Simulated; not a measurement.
La IV, 54 electrons, occupied as [Kr] 4d8 5s2 5p6 4f2 (not the ground configuration). Calculated with a radial shooting solver on a logarithmic mesh with Libxc functionals: Dirac Kohn-Sham, PW91, spin-unpolarised, spherical densities, finite nucleus; open shells are shared between the two j in proportion to 2j + 1; Fermi nuclear charge, rms radius 4.855 fm.

Spin-orbit splittings of the eigenvalues, e(l+1/2) - e(l-1/2), with zeta = 2 splitting/(2l+1) and mean radii in bohr:

2p: occ. 6; splitting (eV) 413.4; zeta (eV) 275.6; <r> j=l-1/2 0.08988; <r> j=l+1/2 0.09598
3p: occ. 6; splitting (eV) 80.74; zeta (eV) 53.83; <r> j=l-1/2 0.2744; <r> j=l+1/2 0.2864
3d: occ. 10; splitting (eV) 17.31; zeta (eV) 6.925; <r> j=l-1/2 0.2573; <r> j=l+1/2 0.2611
4p: occ. 6; splitting (eV) 17.38; zeta (eV) 11.59; <r> j=l-1/2 0.6710; <r> j=l+1/2 0.6975
4d: occ. 8; splitting (eV) 3.053; zeta (eV) 1.221; <r> j=l-1/2 0.7537; <r> j=l+1/2 0.7630
4f: occ. 2; splitting (eV) 0.3249; zeta (eV) 0.09283; <r> j=l-1/2 1.041; <r> j=l+1/2 1.049
5p: occ. 6; splitting (eV) 2.769; zeta (eV) 1.846; <r> j=l-1/2 1.683; <r> j=l+1/2 1.752

Cost: the run behind this took 0.13 s (wall time) on one thread (processor not recorded).
